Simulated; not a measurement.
Pb2+, configuration [Xe] 4f14 5d10 6s1 6p1 (not the ground configuration). Method: Dirac Kohn-Sham, SOGGA, spin-unpolarised, spherical densities, finite nucleus; open shells fill j = l - 1/2 first; Fermi nuclear charge, rms radius 5.5012 fm; computed with a radial shooting solver on a logarithmic mesh with Libxc functionals.

Normalised radial functions P(r) = r R(r) (large component), r in bohr:

r	4f7/2	6p1/2
0.002811	0.0000	0.0118
0.00381	0.0000	0.0167
0.005164	0.0000	0.0238
0.006998	0.0000	0.0340
0.009485	0.0001	0.0479
0.01285	0.0004	0.0658
0.01742	0.0012	0.0861
0.0238	0.0036	0.1041
0.03225	0.0104	0.1083
0.04371	0.0282	0.0836
0.05924	0.0715	0.0182
0.08029	0.1675	-0.0772
0.1088	0.3540	-0.1488
0.1475	0.6594	-0.1155
0.1999	1.0538	0.0459
0.2731	1.4122	0.2078
0.3701	1.5212	0.1526
0.5015	1.3029	-0.1236
0.6797	0.8686	-0.3401
0.9212	0.4357	-0.2181
1.248	0.1558	0.1956
1.692	0.0371	0.5930
2.293	0.0053	0.7195
3.133	0.0003	0.5444
4.246	0.0000	0.2682
5.754	0.0000	0.0781
7.798	0.0000	0.0115

4f7/2: eigenvalue -148.30 eV, 0 radial nodes, <r> = 0.457 bohr, 90 % of the charge inside 0.726 bohr. 6p1/2: eigenvalue -19.414 eV, 4 radial nodes at r = 0.0631, 0.186, 0.444, 1.10 bohr, <r> = 2.55 bohr, 90 % of the charge inside 3.73 bohr.

Time and hardware: the run behind this took 0.23 s on one thread (processor not recorded).
